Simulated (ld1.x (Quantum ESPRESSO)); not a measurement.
# Nd (Z = 60): excitation energies, all-electron against TM semilocal

```
Element                 : neodymium (Nd)
Generator               : ld1.x (Quantum ESPRESSO) 7.5
Type                    : norm-conserving Troullier–Martins (semilocal form)
Functional              : PBE
Relativity              : scalar-relativistic
Frozen core             : [Kr] 4d10
Valence charge          : 14
Reference configuration : 4f4 5s2 5p6 5d0 6s0 6p0 (charge +2)
Partial waves           : 5s (bound): rc 2.50 bohr; 5d (bound, empty): rc 0.80 bohr; 4f (bound): rc 0.85 bohr; 5p (bound): rc 2.90 bohr
Local potential         : the p channel
Core correction         : Bessel-smoothed model core inside 0.50 bohr
```

Energies are relative to the spin-unpolarised reference configuration 4f4 5s2 5p6 5d0 6s0 6p0; without spin polarisation the order of configurations can differ from experiment. Not all tests gave a result: 2 of 7 tests not solved or not reliable. Left out of the table: 4f3 5s2 5p6 5d1 6s1 6p0 (solver errors, printed error -932 meV); 4f4 5s2 5p6 5d0 6s0 6p1 (solver errors, printed error -7.3 eV).

```json
{"valence configuration": "4f4 5s2 5p6 5d0 6s2 6p0", "charge": "0", "ΔE all-electron (eV)": "-16.585", "error AE − PS (meV)": "+2069"}
{"valence configuration": "4f4 5s2 5p6 5d0 6s1 6p0", "charge": "+1", "ΔE all-electron (eV)": "-10.787", "error AE − PS (meV)": "+1437"}
{"valence configuration": "4f3 5s2 5p6 5d0 6s0 6p0", "charge": "+3", "ΔE all-electron (eV)": "22.449", "error AE − PS (meV)": "+168"}
{"valence configuration": "4f3 5s2 5p6 5d0 6s2 6p0", "charge": "+1", "ΔE all-electron (eV)": "-8.399", "error AE − PS (meV)": "+4622"}
{"valence configuration": "4f4 5s2 5p5 5d0 6s2 6p0", "charge": "+1", "ΔE all-electron (eV)": "10.246", "error AE − PS (meV)": "+3689"}
```

Levels in the configuration 4f4 5s2 5p6 5d0 6s1 6p0:

```
level  all-electron (eV)  pseudo (eV)
   4f             -7.647       -6.564
   5s            -46.430      -45.473
   5p            -28.043      -27.181
   6s             -8.198       -9.166
```

These tests converged, but a pseudo level misses the all-electron one widely, so the file describes the atom poorly there or has found another state: 4f4 5s2 5p6 5d0 6s2 6p0: 4f by 1.6 eV; 4f3 5s2 5p6 5d0 6s0 6p0: empty 6s by 3.8 eV; 4f3 5s2 5p6 5d0 6s2 6p0: 4f by 3.4 eV; 4f4 5s2 5p5 5d0 6s2 6p0: 4f by 2.6 eV.

The ghost test of this file was not conclusive. The 5d radius (0.80 bohr) lies inside the outermost node of the all-electron wave (0.88 bohr), which a nodeless pseudo-wave cannot match soundly.

The calculation behind this took 2.3 s (wall time) on one thread (processor not recorded).
